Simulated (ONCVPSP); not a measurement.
# Configuration tests for caesium (Cs) (ONCV)

ONCVPSP 4.0.1 input, shortened (lines: element, Z, core and valence counts, functional; n l f; lmax; l rc ep ncon nbas qcut; lloc lpopt rc5 dvloc0; l nproj debl; icmod fcfact rcfact), PW91, scalar-relativistic:

```
  Cs 55.00    9    3  -109134      upf
    1    0    2.00
    2    0    2.00
    2    1    6.00
    3    0    2.00
    3    1    6.00
    3    2   10.00
    4    0    2.00
    4    1    6.00
    4    2   10.00
    5    0    2.00
    5    1    6.00
    5    2    1.00
    3
    0    1.85    0.00    3    7    4.00
    1    3.25    0.00    3    6    3.70
    2    4.00    0.00    4    8    2.30
    3    3.00    0.15    5    8    4.20
    4    5    1.25    0.00
    0    3    2.00
    1    2    3.90
    2    3    1.60
    3    2    1.30
    3    3.50    1.40
```

Energies are relative to the spin-unpolarised reference configuration 5s2 5p6 5d1; without spin polarisation the order of configurations can differ from experiment.

| valence configuration | charge | ΔE all-electron (eV) | error AE − PS (meV) |
| --- | --- | --- | --- |
| 5s2 5p6 5d0 6s1 | 0 | -1.660 | +2.2 |
| 5s2 5p6 5d0 | +1 | 2.233 | +4.6 |
| 5s2 5p6 5d0 6s0.5 | +0.5 | -0.193 | +3.0 |
| 5s2 5p6 5d0 6p1 | 0 | -0.297 | +20 |

Note: no bound ghost flagged; GHOST(+) flagged for s at 35.3 eV, d at 37.7 eV, p at 87.8 eV.

Time and hardware: the ONCVPSP run behind this took 9.9 s of wall time on one thread (processor not recorded).
